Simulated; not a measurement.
Reactions of `C=NB(N)O`.

Calculated with an electronic-structure code (gas phase, PBE0-D4/def2-TZVP geometries, no zero-point term in ΔE). CCSD(T)/CBS adds triple-zeta CCSD(T) − MP2 to the extrapolated MP2 energy (def2 sets, frozen cores). This one scheme is used for every species. Double bonds are as drawn, so ΔE can hold a change between cis and trans. For Se outer-core shells are correlated without core-valence functions, which leaves a few kJ/mol of doubt a bond. Scalar relativity is left out up to krypton. One conformer a species, not always the lowest.

Task: Order these by ΔE at CCSD(T)/CBS, lowest first. (Estimate.)
A. `C=NB(N)O` + `C1=CC1` → `NB(O)C1C=C1` + `C=N`
B. `C=NB(N)O` + `B/C=C(/C)F` → `BB(O)N=C` + `C/C(F)=C/N`
C. `C=NB(N)O` + `NC/C(O)=C\F` → `NCB(N)O` + `C=N/C(O)=C/F`
D. `C=NB(N)O` + `CC(O)CO` → `NB(O)CO` + `C=NC(C)O`
E. `C=NB(N)O` + CH₃NH₂ → `CNB(N)O` + `C=N`
F. `C=NB(N)O` + H₂Se → `NB(O)[SeH]` + `C=N`
G. `C=NB(N)O` + `FC[NH][AlH][SH]` → `NB(O)NCF` + `C=[N][AlH][SH]`

Result: E (-34.4 kJ/mol), G (-14.5 kJ/mol), F (+0.5 kJ/mol), A (+42.9 kJ/mol), C (+57.5 kJ/mol), D (+66.0 kJ/mol), B (+208.9 kJ/mol).

Largest T1 diagnostic: 0.014, for `BB(O)N=C`.

Wall times of runs on species here (3 to 13 atoms): PBE0-D4/def2-TZVP relaxation (20 runs), 1.4 s to 2.5 min each; PBE0-D4/def2-TZVP vibrational analysis (13 runs), 4.5 s to 3.1 min each. They ran on 2 to 4 threads of various AMD EPYC, Arm Neoverse and Intel Xeon processors (where recorded). Some hosts were shared with other jobs. The program was a development build.
